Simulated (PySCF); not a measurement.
PySCF input:

```python
from pyscf import gto, scf, dft

mol = gto.M(
    atom='''
    Sn   -0.00000000   -0.00000000   -1.41351307
    I     0.00000000    0.00000000    1.33350289
    ''',
    basis='def2-tzvpd',
    ecp='def2-tzvp',
    charge=1,
    spin=0,
    verbose=4,
)

mf = dft.RKS(mol, xc='m062x').density_fit(auxbasis='def2-universal-jkfit')
mf.grids.level = 4
mf.conv_tol = 1e-9
mf.max_cycle = 100
mf.max_memory = 1500
mf.kernel()
if not mf.converged:
    mf = mf.newton()
    mf.kernel(mf.make_rdm1())
mf.analyze()
```

**Question.** What final total energy does it print?

**Answer.** -511.64622 Eh (M06-2X/def2-TZVPD).

This state (charge 1, singlet) is run at the relaxed geometry of the species with charge 0 and multiplicity 2.
